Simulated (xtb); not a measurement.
xtb was given this input:
```
$ xtb mol.xyz --gfn 1 --chrg -1 --uhf 1 --json

# file mol.xyz
2

Si    -0.00000000    -0.00000000    -1.06660351
S      0.00000000     0.00000000     0.93327807
```

Q: What does this run give for the partial charges in atom order, total energy?

A: 
```json
{
 "partial_charges_in_atom_order": "Si1 -1.13, S2 0.13",
 "total_energy": "-5.698400 Ha"
}
```
